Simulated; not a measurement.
A set of 12 reactions (ligand exchange), with CCSD(T)/CBS values in kJ/mol:

```csv
reaction,ΔE
`S[SiH2]BCCl` + `O[SiH2]O` → `O[SiH2]O[SiH2]S` + `BCCl`,-115.3
`[SiH3]/C=C/Cl` + `[OH][GaH][F]` → `[F][GaH][O][SiH3]` + `C=CCl`,-98.4
`C=[C](S)[GeH3]` + `S[SiH2]Cl` → `Cl[SiH2][S][GeH3]` + `C=CS`,-53.9
`C[S][Mg][O][SiH3]` + `CC(C)S` → `CC(C)S[SiH3]` + `C[S][Mg][OH]`,67.6
`OCB(F)S` + H₂S → `FB(S)S` + CH₃OH,-61.6
`[GaH2][O][SbH2]` + `F[SiH2]N[SiH3]` → `F[SiH2][N]([SiH3])[GaH2]` + `[OH][SbH2]`,13.4
`O=COC(F)[SiH3]` + `C=C(O)Cl` → `C=C(Cl)O[SiH3]` + `O=COCF`,-117.2
`[OH][Ga]([OH])[O][SiH3]` + `[OH][Al]([OH])[OH]` → `[OH][Al]([OH])[O][SiH3]` + `[OH][Ga]([OH])[OH]`,-8.3
`F[SiH2][BH][SnH3]` + H–F → `[F][SnH3]` + `B[SiH2]F`,-44.9
`OC([SiH3])S` + `F[SiH2]N[SiH3]` → `F[SiH2]N([SiH3])[SiH3]` + `OCS`,-71.8
`CN([SiH3])[SiH2]O` + `N=C(N)O` → `N=C(N)O[SiH3]` + `CN[SiH2]O`,-28.3
`[CH3][AlH][S][SiH3]` + `[SiH3][TeH]` → `[CH3][AlH][Te][SiH3]` + `[SiH3]S`,-3.7
```

Computed with an electronic-structure code on PBE0-D4/def2-TZVP structures; ΔE is electronic, products minus reactants. CBS: MP2 limit from def2 TZ/QZ plus the TZ coupled-cluster correction, frozen cores. This one scheme is used for every species. Functionals use def2-TZVPP. B3LYP here is the variant with VWN-RPA as its local correlation; programs differ in this. def2 core potentials past Kr. For Ga, Ge, Mg, Sb, Sn, Te outer-core shells are correlated without core-valence functions, which leaves a few kJ/mol of doubt a bond. Scalar relativity is left out up to krypton. Each species was taken in one conformer, which may not be the lowest. Close contacts that the SMILES don't draw, and that count in the energies: Cl···B 2.14 Å in `S[SiH2]BCCl`.

Give the mean, mean absolute and largest difference (level minus CCSD(T)/CBS, kJ/mol) for: PBE-D4, PBE0-D4, B3LYP-D4, ωB97M-V, B2PLYP, r2SCAN, HF/def2-TZVPP, MP2/def2-TZVPP, SCS-MP2/def2-TZVPP, CCSD(T)/def2-TZVPP, HF/def2-QZVPP, MP2/def2-QZVPP, HF/CBS(def2), CCSD/CBS(def2). (Estimate.)

The program gave:
```json
{"level": "PBE-D4", "mean": "4.6", "mean absolute": "8.5", "largest": "27.6"}
{"level": "PBE0-D4", "mean": "2.0", "mean absolute": "5.4", "largest": "15.7"}
{"level": "B3LYP-D4", "mean": "-1.6", "mean absolute": "3.5", "largest": "-12.2"}
{"level": "ωB97M-V", "mean": "-0.2", "mean absolute": "3.0", "largest": "-10.4"}
{"level": "B2PLYP", "mean": "-1.6", "mean absolute": "4.8", "largest": "-15.5"}
{"level": "r2SCAN", "mean": "0.0", "mean absolute": "4.4", "largest": "-11.5"}
{"level": "HF/def2-TZVPP", "mean": "-9.6", "mean absolute": "16.7", "largest": "-51.6"}
{"level": "MP2/def2-TZVPP", "mean": "-0.8", "mean absolute": "2.4", "largest": "-6.0"}
{"level": "SCS-MP2/def2-TZVPP", "mean": "-2.4", "mean absolute": "4.4", "largest": "-9.8"}
{"level": "CCSD(T)/def2-TZVPP", "mean": "0.9", "mean absolute": "1.3", "largest": "2.7"}
{"level": "HF/def2-QZVPP", "mean": "-10.3", "mean absolute": "18.0", "largest": "-54.6"}
{"level": "MP2/def2-QZVPP", "mean": "-1.5", "mean absolute": "2.0", "largest": "-5.9"}
{"level": "HF/CBS(def2)", "mean": "-10.4", "mean absolute": "18.2", "largest": "-55.0"}
{"level": "CCSD/CBS(def2)", "mean": "-1.2", "mean absolute": "2.5", "largest": "-8.8"}
```

The largest T1 diagnostic in the set is 0.016, for `[GaH2][O][SbH2]` (customary mark 0.02).

CCSD(T)/CBS is a level of theory with its own doubt, and the functionals carry their triple-zeta basis error, so these figures describe this set and don't rank the functionals.

Wall times of runs on species here (2 to 15 atoms): PBE-D4/def2-TZVPP single point (47 runs), 0.2 to 9.6 s each on 2 to 4 threads, plus one NVIDIA H100 GPU for 3 of the runs; B3LYP-D4/def2-TZVPP single point (47 runs), 0.25 to 23 s each on 2 to 4 threads, plus one NVIDIA H100 GPU for 3 of the runs; wB97M-V/def2-TZVPP single point (47 runs), 0.55 to 21 s each on 2 to 4 threads, plus one NVIDIA H100 GPU for 3 of the runs; MP2/def2-QZVPP single point (38 runs), 3.6 to 40 s each on 2 to 4 threads, plus one NVIDIA H100 GPU for 5 of the runs; CCSD(T)/def2-TZVPP single point (47 runs), 0.25 s to 13 min each on 2 to 4 threads, plus one NVIDIA H100 GPU for 10 of the runs; PBE0-D4/def2-TZVP vibrational analysis (35 runs), 1.2 s to 5.7 min each on 2 to 4 threads, plus one NVIDIA H100 GPU for 3 of the runs. They ran on various AMD EPYC, Arm Neoverse and Intel Xeon processors (where recorded). Some hosts and some GPUs were shared with other jobs. The program was a development build.
